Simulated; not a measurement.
All-electron atom: Be in [He] 2s2 (the NIST ground configuration).

Method: non-relativistic Kohn-Sham, PBEsol, spin-polarised, spherical densities, point nucleus; computed with a radial shooting solver on a logarithmic mesh with Libxc functionals.

Energy parts (eV):
| part | energy |
|---|---|
| total | -395.444 |
| kinetic | 393.122 |
| electron-nucleus | -911.792 |
| Hartree | 194.292 |
| exchange-correlation | -71.067 |

Orbitals (lengths in bohr, moments of r in powers of bohr; <r^-3> diverges for s and p1/2):
orbital  occ.  eigenvalue (eV)  <r^-3>     <r>
1s          2        -105.4370       -  0.4222
2s          2          -5.5424       -   2.615
2p          0          -1.9693  0.2720   3.224

The highest occupied level is 2s at -5.542 eV. Summed over all electrons, <r^2> = 16.91 bohr^2, which gives a Langevin (diamagnetic) susceptibility term of -13.4 x 10^-6 cm^3/mol. The density falls to 0.001 e/bohr^3 at r = 4.14 bohr.

Timing: the calculation behind this took 0.11 s of wall time on one thread (processor not recorded).
